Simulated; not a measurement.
I22+, configuration [Ar] 3d10 4s2 4p0.75 4f0.25 (fractional occupations, a model configuration). Method: scalar-relativistic Kohn-Sham, XLYP, spin-polarised, spherical densities, finite nucleus; open shells are filled with parallel spins first (spin-orbit coupling, left out, can overturn this in heavy ions); Fermi nuclear charge, rms radius 4.75 fm; computed with a radial shooting solver on a logarithmic mesh with Libxc functionals.

Normalised radial functions P(r) = r R(r), r in bohr:

```
   r/bohr * 3p down, o 4p up, + 4p down (the largest magnitude, 1.93, reaches the edge; | marks zero, & curves that meet)
 0.003672                             &
 0.005348                             &*
 0.007726                             |&
  0.01116                             |& *
  0.01613                             | &  *
   0.0233                             |   &   *
  0.03394                             |     &     *
  0.04904                             |       &      *
  0.07085                             |       &      *
   0.1024                             |  &    *
   0.1479                     *  &    |
   0.2137     *           &           |
   0.3113  *                    &     |
   0.4497             *               |         &
   0.6498                        *    |                   &
   0.9388                            *|           &
    1.356                             *  &
    1.976                             &
```

3p down: eigenvalue -1479.7 eV, 1 radial node at r = 0.126 bohr, <r> = 0.307 bohr, 90 % of the charge inside 0.459 bohr. 4p up: eigenvalue -659.52 eV, 2 radial nodes at r = 0.119, 0.363 bohr, <r> = 0.674 bohr, 90 % of the charge inside 0.962 bohr. 4p down (empty): eigenvalue -655.83 eV, 2 radial nodes at r = 0.119, 0.363 bohr, <r> = 0.674 bohr, 90 % of the charge inside 0.962 bohr.

The run behind this needed 0.28 s (wall time) on one thread (processor not recorded).
